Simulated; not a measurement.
Results of a calculation; reference values are marked as such.
These are the eigenvalues of the occupied orbitals of an atom or ion with whole-number occupations (eV). Code: a radial shooting solver on a logarithmic mesh with Libxc functionals. Model: scalar-relativistic Kohn-Sham, PBE, spin-unpolarised, spherical densities, point nucleus.

| orbital | eigenvalue |
|---|---|
| 1s | -150475.8 |
| 2s | -29315.32 |
| 2p | -23253.68 |
| 3s | -7632.302 |
| 3p | -5990.744 |
| 3d | -4807.250 |
| 4s | -2053.521 |
| 4p | -1520.802 |
| 4d | -1069.700 |
| 4f | -619.4001 |
| 5s | -474.3101 |
| 5p | -302.8058 |
| 5d | -146.9660 |
| 6s | -64.4330 |
| 6p | -26.0582 |
| 5f | -6.2257 |
| 7s | -4.5224 |
| 6d | -0.6492 |

Which element is it, and in what charge state? The configuration may be excited.

Answer. Z = 102, nobelium, charge 0: No in [Rn] 5f14 6d1 7s1. The list shows which subshells hold electrons but not how many an open one holds; the 1s level, -5529.9 hartree, gives Z - s = 105.2 by -(Z - s)^2/2, which with screening and relativity narrows Z to a few neighbours, and the depths of the outer levels then fix element, charge and occupations together.

Timing: the calculation behind this took 0.31 s on one thread of Arm Neoverse N1. The host was shared with other jobs, which can slow a run.
